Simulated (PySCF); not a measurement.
Compound: trans-PtH2(CNMe)2, C₄H₈N₂Pt (singlet state).
Bonds: Pt1–C3, Pt1–C10, C3–N4, N4–C5, C10–N11, N11–C12. Hydrogens: H2, H9 on Pt1; H6, H7, H8 on C5; H13, H14, H15 on C12.

Computed with PBE0-D3(BJ)/def2-SVP geometry optimisation, gas phase, def2 core potentials past Kr (PySCF 2.14.0).

(1) Give the optimised bond lengths and angles.

Results:

(1) 
```json
{"bond": "Pt1–H2, Pt1–H9", "length (pm)": "165.5"}
{"bond": "Pt1–C3, Pt1–C10", "length (pm)": "193.0"}
{"bond": "C3–N4, C10–N11", "length (pm)": "116.8"}
{"bond": "N4–C5, N11–C12", "length (pm)": "140.2"}
{"bond": "C5–H6 and 5 like bonds", "length (pm)": "110.0"}
```

Bonds in one row agree within 1 pm and their mean is given. A selection of angles:
```json
{"angle": "H2–Pt1–C3", "degrees": "90.1"}
{"angle": "H2–Pt1–H9", "degrees": "180.0"}
{"angle": "C3–Pt1–C10", "degrees": "179.8"}
{"angle": "Pt1–C3–N4", "degrees": "179.6"}
{"angle": "C3–N4–C5", "degrees": "179.8"}
{"angle": "N4–C5–H6", "degrees": "110.3"}
{"angle": "H6–C5–H7", "degrees": "108.6"}
```

The 7 heavy atoms lie on one line within 0.05 Å. Pt1 (platinum bonded to 2 C and 2 H) is square planar (angles from 89.9° to 180.0°). The C–N distances run from 1.168 Å (C10–N11) to 1.402 Å (N4–C5), a spread of 0.234 Å.

Point group: near C2h, missed by 0.18 Å at most; the miss may be what the optimiser left on a soft mode. No frequency check.

On an Arm Neoverse V1 with one thread, no GPU, on a shared host, this took 2.2 min wall and 0.58 GiB of memory at its peak. These figures are those of the optimisation.
